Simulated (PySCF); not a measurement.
Isomers of C4H9FO2Si.

All values: PBE0/pcSseg-1 (PySCF) at GFN2-xTB geometries, gas phase, one conformer each.

(1) Rank by dipole moment, lowest first.
A. `[CH3:1][O:2][C@@H:3]([F:4])[SiH:5]1[CH2:6][O:7][CH2:8]1` with C1–O2–C3–F4 68°, O2–C3–Si5–C6 163°
B. `[CH3:1][O:2][CH2:3][SiH2:4][O:5]/[CH:6]=[CH:7]\[F:8]` with C1–O2–C3–Si4 67°, O2–C3–Si4–O5 162°, C3–Si4–O5–C6 179°, Si4–O5–C6–C7 1°
C. `[F:1][C@@H:2]1[CH2:3][CH2:4][C@H:5]([O:6][SiH3:7])[O:8]1` with C4–C5–O6–Si7 -159°, F1–C2–C3–C4 -119°, C2–C3–C4–C5 19°, C3–C4–C5–O6 89°, C4–C5–O8–C2 35°

(2) Rank by the highest IAO charge on any atom, lowest value first.
A. `[CH3:1][O:2][CH2:3][SiH2:4][O:5]/[CH:6]=[CH:7]\[F:8]` with C1–O2–C3–Si4 67°, O2–C3–Si4–O5 162°, C3–Si4–O5–C6 179°, Si4–O5–C6–C7 1°
B. `[CH3:1][O:2][Si@@H:3]([CH:4]=[O:5])[C@@H:6]([CH3:7])[F:8]` with C1–O2–Si3–C4 -176°, O2–Si3–C4–O5 179°, O2–Si3–C6–C7 -60°
C. `[CH3:1][O:2][C@@H:3]([F:4])[SiH:5]1[CH2:6][O:7][CH2:8]1` with C1–O2–C3–F4 68°, O2–C3–Si5–C6 163°

(3) Rank by HOMO energy, lowest first.
A. `[CH3:1][O:2][CH2:3][SiH2:4][O:5]/[CH:6]=[CH:7]\[F:8]` with C1–O2–C3–Si4 67°, O2–C3–Si4–O5 162°, C3–Si4–O5–C6 179°, Si4–O5–C6–C7 1°
B. `[F:1][C@@H:2]1[CH2:3][CH2:4][C@H:5]([O:6][SiH3:7])[O:8]1` with C4–C5–O6–Si7 -159°, F1–C2–C3–C4 -119°, C2–C3–C4–C5 19°, C3–C4–C5–O6 89°, C4–C5–O8–C2 35°
C. `[F:1][C@@H:2]1[CH2:3][C@@H:4]([CH2:5][O:6][SiH3:7])[O:8]1` with C3–C4–C5–O6 177°, C4–C5–O6–Si7 -58°
D. `[CH3:1][O:2][C@@H:3]([F:4])[SiH:5]1[CH2:6][O:7][CH2:8]1` with C1–O2–C3–F4 68°, O2–C3–Si5–C6 163°

## Answers

(1) B (1.60 D), C (2.20 D), A (2.46 D).

(2) C (+0.866 e), A (+0.979 e), B (+1.085 e).

(3) B (-8.32 eV), C (-8.02 eV), D (-7.13 eV), A (-6.92 eV).

All values together:

```json
{"SMILES": "CO[C@@H](F)[SiH]1COC1", "μ (D)": "2.46", "HOMO (eV)": "-7.13", "LUMO (eV)": "0.17", "lowest IAO charge (e)": "-0.406 (O)", "highest IAO charge (e)": "+0.866 (Si)", "lowest Hirshfeld charge (e)": "-0.172 (O)", "highest Hirshfeld charge (e)": "+0.368 (Si)"}
{"SMILES": "F[C@@H]1C[C@@H](CO[SiH3])O1", "μ (D)": "2.58", "HOMO (eV)": "-8.02", "LUMO (eV)": "0.58", "lowest IAO charge (e)": "-0.636 (O)", "highest IAO charge (e)": "+0.864 (Si)", "lowest Hirshfeld charge (e)": "-0.224 (O)", "highest Hirshfeld charge (e)": "+0.367 (Si)"}
{"SMILES": "F[C@@H]1CC[C@H](O[SiH3])O1", "μ (D)": "2.20", "HOMO (eV)": "-8.32", "LUMO (eV)": "0.66", "lowest IAO charge (e)": "-0.640 (O)", "highest IAO charge (e)": "+0.862 (Si)", "lowest Hirshfeld charge (e)": "-0.222 (O)", "highest Hirshfeld charge (e)": "+0.369 (Si)"}
{"SMILES": "CO[Si@@H](C=O)[C@@H](C)F", "μ (D)": "2.17", "HOMO (eV)": "-6.96", "LUMO (eV)": "-1.56", "lowest IAO charge (e)": "-0.639 (O)", "highest IAO charge (e)": "+1.085 (Si)", "lowest Hirshfeld charge (e)": "-0.223 (O)", "highest Hirshfeld charge (e)": "+0.412 (Si)"}
{"SMILES": "COC[SiH2]O/C=C\\F", "μ (D)": "1.60", "HOMO (eV)": "-6.92", "LUMO (eV)": "0.37", "lowest IAO charge (e)": "-0.573 (O)", "highest IAO charge (e)": "+0.979 (Si)", "lowest Hirshfeld charge (e)": "-0.192 (O)", "highest Hirshfeld charge (e)": "+0.382 (Si)"}
```

Conformers: `[CH3:1][O:2][C@@H:3]([F:4])[SiH:5]1[CH2:6][O:7][CH2:8]1` with C1–O2–C3–F4 68°, O2–C3–Si5–C6 163°; `[F:1][C@@H:2]1[CH2:3][C@@H:4]([CH2:5][O:6][SiH3:7])[O:8]1` with C3–C4–C5–O6 177°, C4–C5–O6–Si7 -58°; `[F:1][C@@H:2]1[CH2:3][CH2:4][C@H:5]([O:6][SiH3:7])[O:8]1` with C4–C5–O6–Si7 -159°, F1–C2–C3–C4 -119°, C2–C3–C4–C5 19°, C3–C4–C5–O6 89°, C4–C5–O8–C2 35°; `[CH3:1][O:2][Si@@H:3]([CH:4]=[O:5])[C@@H:6]([CH3:7])[F:8]` with C1–O2–Si3–C4 -176°, O2–Si3–C4–O5 179°, O2–Si3–C6–C7 -60°; `[CH3:1][O:2][CH2:3][SiH2:4][O:5]/[CH:6]=[CH:7]\[F:8]` with C1–O2–C3–Si4 67°, O2–C3–Si4–O5 162°, C3–Si4–O5–C6 179°, Si4–O5–C6–C7 1°.

Cost: 5 timed runs behind this (PBE0/pcSseg-1 NMR shielding; inputs of 17 atoms) took 31 to 79 s of wall time each (median 49 s), on one thread of various Arm Neoverse and Intel Xeon processors. The hosts were shared, so the times are rough.
